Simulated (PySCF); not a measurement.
Isomers of C8H10N2. Method: PBE0-D3(BJ)/def2-SVP geometry optimisation, gas phase in PySCF 2.14.0. One conformer each; no zero-point energy, no entropy. No frequencies were run at this level. Point groups hold within 0.08 Å.

Task: Order them by energy at this level, lowest first, and give relative energies in kJ/mol.
A. `[N:1]#[C:2][C@H:3]1[CH2:4][CH2:5][C@H:6]([C:7]#[N:8])[CH2:9][CH2:10]1` with C2–C3–C4–C5 68°, C3–C4–C5–C6 55°, C4–C5–C6–C7 68°, C5–C6–C9–C10 55°
B. `[CH3:1]/[C:2](=[CH:3]/[CH2:4][CH2:5][C:6]#[N:7])[CH2:8][C:9]#[N:10]` with C2–C3–C4–C5 -102°, C3–C4–C5–C6 64°, C1–C2–C8–C9 109°
C. `[CH2:1]=[CH:2][c:3]1[cH:4][cH:5][n:6][n:7]1[CH:8]1[CH2:9][CH2:10]1` with C1–C2–C3–C4 -7°, N6–N7–C8–C9 -37°
D. `[CH3:1]/[N:2]=[CH:3]\[c:4]1[cH:5][cH:6][n:7][cH:8][c:9]1[CH3:10]` with N2–C3–C4–C5 -55°
E. `[CH3:1][c:2]1[cH:3][n:4][n:5][cH:6][c:7]1[CH:8]1[CH2:9][CH2:10]1` with C6–C7–C8–C9 -16°

Result: A (0.0), D (23.6), B (106.2), E (110.1), C (120.8).

As drawn, the lowest has a C≡N group, which the highest lacks; the highest has an aromatic ring, a three-membered ring and an N–N linkage, which the lowest lacks. Neighbours about 10 kJ/mol apart or less (C/C(=C/CCC#N)CC#N and Cc1cnncc1C1CC1) can change places with a better method, another conformer or zero-point energy.

```csv
SMILES,E (Eh),E rel (kJ/mol),dipole (D),point group,"A, B, C (MHz)"
N#C[C@H]1CC[C@H](C#N)CC1,-419.57416,0.0,0.00,C2h,"2855, 920.3, 875.5"
C/N=C\c1ccncc1C,-419.56519,23.6,0.78,C1,"2154, 1091, 789.8"
C/C(=C/CCC#N)CC#N,-419.53370,106.2,3.90,C1,"1609, 897.9, 799.0"
Cc1cnncc1C1CC1,-419.53221,110.1,5.24,C1,"2328, 1123, 804.2"
C=Cc1ccnn1C1CC1,-419.52815,120.8,2.04,C1,"1999, 1245, 803.1"
```

Time and hardware: 5 timed runs behind this (PBE0-D3(BJ)/def2-SVP geometry optimisation; inputs of 20 atoms) took 64 s to 4 min of wall time each (median 2.3 min), on one thread of Arm Neoverse V1 or Arm Neoverse V2 (where recorded). Some hosts were shared, so the times are rough.
